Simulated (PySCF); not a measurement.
**Correlation energy of Cr (chromium, neutral)**

[Ar] 3d4 4s1 5s1, high-spin 7D determinant (an excited configuration). Calculation: PySCF 2.14, in aug-cc-pVDZ (7s6p4d2f, 59 functions); no relativity, point nucleus. Frozen: [Ar]; 6 electrons correlated.

```
  level  correlation energy (mhartree)
   CCSD                         -54.21
    (T)                          -0.62
CCSD(T)                         -54.83
```

Diagnostics: T1 = 0.013, D1 = 0.0400, largest double amplitude 0.056.

The outer electron is Rydberg-like, and this basis confines it to a smaller radius and binds it less than a complete one would.

Cost of the coupled-cluster step: of the order of 2.4 core-seconds, for 6 correlated electrons.
